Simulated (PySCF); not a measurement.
Precursor series Zn NH2-N(CH3)2. All species are isolated molecules in the gas phase. One relaxed conformer stands for each flexible species; it need not be the lowest.

The numbers are results of PBE-D3(BJ)/def2-TZVP // PBE-D3(BJ)/def2-SVP run with PySCF 2.14.0, not measurements. 

| species | LUMO (eV) | coordination number | HOMO (eV) |
|---|---|---|---|
| 0 of 2 NH2 replaced by N(CH3)2 | [?] | 2 | [?] |
| 1 of 2 NH2 replaced by N(CH3)2 ([Zn(NH2)(N(CH3)2)]) | -1.20 | 2 | -4.48 |
| 2 of 2 NH2 replaced by N(CH3)2 ([Zn(N(CH3)2)2]) | -1.11 | 2 | -4.51 |

Problem. What belongs in the gaps?

Solution. 
- 0 of 2 NH2 replaced by N(CH3)2, LUMO (eV): -1.22
- 0 of 2 NH2 replaced by N(CH3)2, HOMO (eV): -5.53
